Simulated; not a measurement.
Results of a calculation; reference values are marked as such.
Kinetic energies: the exact non-interacting value of the Kohn-Sham orbitals and orbital-free approximations, as 100 (|E| - |E exact|)/|E exact|, negative where the magnitude is too small. Species: La29+ [Ar] 3d10; At2+ [Hg] 6p3. Code: a radial shooting solver on a logarithmic mesh with Libxc functionals. Model: non-relativistic Kohn-Sham, exchange-only PBE, spin-polarised, spherical densities, point nucleus. Every spin shell is full or empty, so the densities are truly spherical. Functionals are evaluated on that one density, not self-consistently.

functional         La29+     At2+
exact (hartree)  7790.54  21264.5
Thomas-Fermi       -5.16    -4.51
von Weizsacker    -57.62   -65.31
LC94               +0.26    +0.04
APBEK              +0.31    +0.06
revAPBEK           +0.50    +0.19
Perdew 92          -0.44    -0.65
Thakkar            -0.37    -0.78
LKT               +20.03   +15.56
DePristo-Kress     +0.11    -0.19

Time and hardware: of two timed runs behind this, the shorter needed 0.14 s of wall time and the longer 0.28 s, on one thread of Intel Xeon Platinum 8375C. The hosts were shared with other jobs, which can slow a run.
